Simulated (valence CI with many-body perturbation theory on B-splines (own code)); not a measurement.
Results of a calculation; reference values are marked as such.
## Hyperfine factors and g values of Cm LXXIII

Method: relativistic CI+MBPT: six valence electrons over a frozen Dirac-Fock core [Ar], radial functions for each j: 7 s, 7 p, 8 d, 6 f, 4 g, 1 h, with the one-electron correlation potential Σ1, the two-electron term Σ2, the three-electron term Σ3, Breit, model QED; selected CI, second order for the rest, scaled by the run's own slope (own B-spline code, finite nucleus).

No measured spectrum was set against this ion. As an estimate, large intervals hold to a few tenths of a per cent, small ones and those within an open d or f shell to about a per cent. Core correlation moves these levels by up to 15000 cm⁻¹, and in measured spectra 5 to 20 % of such shifts remained as error; rates that hang on mixing are uncertain with them. Among the levels kept, up to 640 cm⁻¹ of a level comes from second order outside the variational space, and about a tenth of that is noise between levels of different J, which matters for small intervals. The list stops below the first excitations out of the core. Only levels of the ground parity were solved; by the run's estimate the other parity begins above the list, which can be wrong where configurations are misplaced.

A/g_I is the dipole constant over the nuclear g factor μ/I (μ in nuclear magnetons, uniformly magnetised nucleus), B/Q the quadrupole constant per barn. Both hold the static response of the core; the bare values leave it out. Large factors of s and p1/2 electrons are usually good to 5 to 10 %; those of open d and f shells near neutrality can be off by tens of per cent, and small factors of p3/2, d and f electrons come from cancelling terms and can be off by a factor of two or in sign, in half-filled shells by more. B is blank for J = 1/2, where it vanishes, and for nearly pure S terms. Energies count from the lowest level. Levels with J = 0 are left out.

Levels are named by their leading jj configuration (3d3/2^4 stands for four electrons in 3d with j = 3/2), which in mixed levels can hold well under half, so a name can repeat and another be missing. Letters in brackets count levels of one name in rising energy.

| Level | E (cm⁻¹) | g | A/g_I (MHz) | A/g_I bare | B/Q (MHz/b) | B/Q bare |
| --- | --- | --- | --- | --- | --- | --- |
| (3d3/2^4 3d5/2^2) J=4 | 0 | 1.198 | 95800 | 98100 | 168000 | 168000 |
| (3d3/2^4 3d5/2^2) J=2 | 98424 | 1.211 | 94600 | 97000 | -112000 | -112000 |
| (3d3/2^3 3d5/2^3) J=4 [a] | 1867000 | 1.175 | 99000 | 101000 | 160000 | 161000 |
| (3d3/2^3 3d5/2^3) J=3 [a] | 1869900 | 1.289 | 59700 | 62600 | -5450 | -5840 |
| (3d3/2^3 3d5/2^3) J=1 [a] | 1930600 | 1.193 | 107000 | 109000 | -60200 | -59900 |
| (3d3/2^3 3d5/2^3) J=6 | 1937900 | 1.083 | 140000 | 141000 | -191000 | -192000 |
| (3d3/2^3 3d5/2^3) J=5 | 1946600 | 1.117 | 123000 | 125000 | 95800 | 96200 |
| (3d3/2^3 3d5/2^3) J=2 [a] | 2041200 | 0.999 | 168000 | 169000 | -122000 | -122000 |
| (3d3/2^3 3d5/2^3) J=3 [b] | 2056700 | 1.061 | 147000 | 149000 | -207 | -882 |
| (3d3/2^3 3d5/2^3) J=4 [b] | 2218400 | 1.042 | 156000 | 157000 | -168000 | -169000 |
| (3d3/2^3 3d5/2^3) J=1 [b] | 2240600 | 1.280 | 45400 | 48000 | 125000 | 125000 |
| (3d3/2^3 3d5/2^3) J=3 [c] | 2241800 | 1.046 | 154000 | 155000 | -201000 | -201000 |
| (3d3/2^3 3d5/2^3) J=2 [b] | 2246400 | 1.106 | 128000 | 130000 | 252000 | 252000 |

The run behind this took 2.8 min of wall time on one thread of Intel Xeon at 2.3 GHz. The host was shared with other jobs, which can slow a run.
